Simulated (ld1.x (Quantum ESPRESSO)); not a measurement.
# LDA (PZ) RRKJ dataset for Hg (Z = 80), fully relativistic all-electron reference.

Hg (Z = 80), norm-conserving RRKJ (Kleinman–Bylander form), made with ld1.x (Quantum ESPRESSO) 7.5 (LDA (PZ), fully relativistic). Core [Kr] 4d10 4f14, reference 5s2 5p6 5d9 6s0 6p0 (charge +3). Waves: 5s (bound): rc 0.80 bohr; 5p (bound): rc 1.15 bohr; 5d (bound): rc 2.05 bohr. Local part: all-electron potential smoothed inside 0.75 bohr (lloc = -1). Core correction: Bessel-smoothed model core, default radius (core density twice the valence density). rho0 = 0.02.

Open shells are filled in proportion to 2j + 1 (rel_dist='average').

All-electron outer shells of the reference configuration (LDA (PZ), scalar-relativistic, ld1.x):

```json
{"shell": "5s", "level (eV)": "-152.87", "outermost node (bohr)": "0.47", "outermost maximum (bohr)": "0.82"}
{"shell": "4f", "level (eV)": "-130.89", "outermost node (bohr)": "–", "outermost maximum (bohr)": "0.37"}
{"shell": "5p", "level (eV)": "-100.85", "outermost node (bohr)": "0.51", "outermost maximum (bohr)": "0.92"}
{"shell": "5d", "level (eV)": "-42.76", "outermost node (bohr)": "0.55", "outermost maximum (bohr)": "1.15"}
{"shell": "6s", "level (eV)": "-34.59", "outermost node (bohr)": "1.07", "outermost maximum (bohr)": "2.00"}
{"shell": "6p", "level (eV)": "-24.31", "outermost node (bohr)": "1.24", "outermost maximum (bohr)": "2.41"}
```

Problem. Does the generator finish with these settings?

Solution. No. ld1.x (Quantum ESPRESSO) 7.5 stopped with "compute_phi: phi has nodes before r_c": the RRKJ expansion in Bessel functions gave a pseudo-wave with a node inside its radius. Before that it printed "This function has    1 nodes for 0 < r <    1.154".

Cost: the run behind this lasted 0.14 s of wall time on one thread (processor not recorded).
